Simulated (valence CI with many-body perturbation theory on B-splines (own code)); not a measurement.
Energy levels of Mt104+

Calculated by relativistic CI+MBPT: three valence electrons over a frozen Dirac-Fock core [He], radial functions for each j: 9 s, 9 p, 8 d, 6 f, 3 g, 1 h, with the one-electron correlation potential Σ1 (screened to all orders), the two-electron term Σ2, the three-electron term Σ3, Breit, model QED; selected single and double excitations, second order for the rest, scaled by the run's own slope (own B-spline code, finite nucleus).

No measured spectrum was set against this ion. As an estimate, large intervals hold to a few tenths of a per cent, small ones and those within an open d or f shell to about a per cent.

Levels 1 to 43 of 43, with energies above the lowest level, (2s^2 2p1/2) J=1/2. "Leading %" is the weight of the configuration and term that name the level; weights of strongly mixed levels are sums over their largest components and can fall short, so below about 35 % the name and the second component can differ from the true leading terms, or belong to a minority configuration. In the jj column 3d3/2^4 stands for four electrons in 3d with j = 3/2. Lifetimes count E1, E2, E3, M1 and M2 decay at the calculated energies, and are blank where another channel may lead or the interval is too uncertain; long ones can be off by a factor of two.

```tsv
No.	Configuration	Term	J	E (× 10³ cm⁻¹)	Leading %	Leading jj	Lifetime
1	2s2.2p	2P°	1/2	0.00	100	2s^2 2p1/2 (100 %)	
2	2s.2p2	4P	1/2	4145.4	46	2s 2p1/2^2 (100 %)	18.4 ps
3	2s2.2p	2P°	3/2	79282	99	2s^2 2p3/2 (99 %)	105 fs
4	2s.2p2	4P	3/2	82009	89	2s 2p1/2 2p3/2 (100 %)	87.1 fs
5	2s.2p2	2D	5/2	82303	66	2s 2p1/2 2p3/2 (100 %)	5.03 ps
6	2s.2p2	2D	3/2	83472	60	2s 2p1/2 2p3/2 (100 %)	1.14 fs
7	2s.2p2	2P	1/2	83516	67	2s 2p1/2 2p3/2 (100 %)	1.10 fs
8	2p3	2P°	3/2	87641	50	2p1/2^2 2p3/2 (99 %)	1.53 fs
9	2s.2p2	4P	5/2	161540	66	2s 2p3/2^2 (100 %)	4.56 fs
10	2s.2p2	2S	1/2	163120	67	2s 2p3/2^2 (100 %)	1.43 fs
11	2s.2p2	2P	3/2	163140	56	2s 2p3/2^2 (100 %)	738 as
12	2p3	4S°	3/2	166130	56	2p1/2 2p3/2^2 (100 %)	748 as
13	2p3	2D°	5/2	166230	100	2p1/2 2p3/2^2 (100 %)	763 as
14	2p3	2P°	1/2	167140	100	2p1/2 2p3/2^2 (100 %)	731 as
15	2s2.3s	2S	1/2	230710	98	2s^2 3s (98 %)	430 as
16	2s2.3p	2P°	1/2	231950	96	2s^2 3p1/2 (96 %)	8.82 fs
17	2s.2p.3s	4P°	1/2	233280	87	2s 2p1/2 3s (99 %)	470 as
18	2s.2p.3s	4P°	3/2	233530	56	2s 2p1/2 3s (100 %)	433 as
19	2s.2p.3s	2P°	1/2	234130	96	2s 2p1/2 3s (98 %)	501 as
20	2s.2p.3p	4D	1/2	234260	72	2s 2p1/2 3p1/2 (100 %)	771 as
21	2s.2p.3p	4D	3/2	234490	38	2s 2p1/2 3p1/2 (100 %)	295 as
22	2s.2p.3p	4P	1/2	235430	44	2s 2p1/2 3p1/2 (99 %)	472 as
23	2p2.3s	4P	1/2	238080	44	2p1/2^2 3s (98 %)	516 as
24	2p2.3p	2P°	1/2	238940	48	2p1/2^2 3p1/2 (98 %)	195 as
25	2p3	2P°	3/2	246290	50	2p3/2^3 (100 %)	499 as
26	2s2.3p	2P°	3/2	255390	98	2s^2 3p3/2 (98 %)	5.51 fs
27	2s2.3d	2D	3/2	256090	98	2s^2 3d3/2 (98 %)	98.6 as
28	2s.2p.3p	4P	3/2	257940	33	2s 2p1/2 3p3/2 (100 %)	1.84 fs
29	2s.2p.3p	2D	5/2	258210	43	2s 2p1/2 3p3/2 (100 %)	6.56 fs
30	2s.2p.3p	2D	3/2	258310	43	2s 2p1/2 3p3/2 (100 %)	870 as
31	2s.2p.3p	2P	1/2	258350	44	2s 2p1/2 3p3/2 (100 %)	505 as
32	2s.2p.3d	4F°	3/2	258530	65	2s 2p1/2 3d3/2 (100 %)	336 as
33	2s.2p.3d	2F°	5/2	258800	40	2s 2p1/2 3d3/2 (100 %)	650 as
34	2s.2p.3d	2P°	3/2	258960	30	2s 2p1/2 3d3/2 (100 %)	88.0 as
35	2s.2p.3d	4D°	1/2	259020	51	2s 2p1/2 3d3/2 (100 %)	80.4 as
36	2s2.3d	2D	5/2	261080	98	2s^2 3d5/2 (98 %)	127 as
37	2p2.3p	2P°	3/2	262550	36	2p1/2^2 3p3/2 (97 %)	776 as
38	2p2.3d	2D	3/2	263100	44	2p1/2^2 3d3/2 (98 %)	601 as
39	2s.2p.3d	4P°	5/2	263540	32	2s 2p1/2 3d5/2 (100 %)	127 as
40	2s.2p.3d	2F°	7/2	263810	44	2s 2p1/2 3d5/2 (100 %)	128 as
41	2s.2p.3d	2F°	5/2	263950	43	2s 2p1/2 3d5/2 (100 %)	126 as
42	2s.2p.3d	2P°	3/2	264020	39	2s 2p1/2 3d5/2 (99 %)	126 as
43	2p2.3d	2D	5/2	268130	38	2p1/2^2 3d5/2 (98 %)	127 as
```

The ionisation energy to 2s2 1S_0 of the next ion comes out as 49351 eV (NIST: 49400 ± 600 eV (theoretical)). All 43 levels together are meant to be complete up to 268690 × 10³ cm⁻¹.

The run behind this took 11 s on one thread of Arm Neoverse V1. The host was shared, so the time is rough.
